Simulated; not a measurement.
Results of a calculation; reference values are marked as such.
All-electron atom: Bk LXVI in [Ar] 3d10 4s2 4p2. Level of theory: non-relativistic Kohn-Sham, TPSS, spin-polarised, spherical densities, point nucleus; open shells are filled with parallel spins first (spin-orbit coupling, left out, can overturn this in heavy ions); meta-GGA in the generalised Kohn-Sham scheme; relativity is left out, which matters for an element this heavy (a radial shooting solver on a logarithmic mesh with Libxc functionals).

Radial electron density D(r) = 4 pi r^2 rho(r):

r (bohr)   D(r) (e/bohr)  spin D(r)
0.0009349          6.061  0.0000470
0.001188           9.324   0.000115
0.001511           14.16   0.000285
0.001921           21.13   0.000708
0.002422           30.49    0.00170
0.003079           43.40    0.00416
0.003914           59.69     0.0100
0.004976           78.65     0.0236
0.006275           97.61     0.0525
0.007978           114.5      0.116
0.01014            124.5      0.243
0.01289            125.2      0.478
0.01626            119.5      0.848
0.02067            116.0       1.37
0.02628            126.0       1.88
0.0334             151.0       2.01
0.04212            173.3       1.43
0.05355            172.2      0.329
0.06808            149.7      0.141
0.08654            140.6       2.08
0.1091             154.5       3.99
0.1387             146.2       2.27
0.1764             91.19    -0.0112
0.2242             41.97       4.47
0.2828             26.37       9.82
0.3595             15.02       7.00
0.457              3.832       1.83
0.5809            0.3344      0.162
0.7326          0.009158    0.00453

D(r) has 3 maxima, at r = 0.0116, 0.0471, 0.119 bohr, and minima at 0.0200, 0.0825 bohr, inside which lie 1.92, 11.49 electrons.

Timing: the run behind this needed 0.17 s of wall time on one thread (processor not recorded).
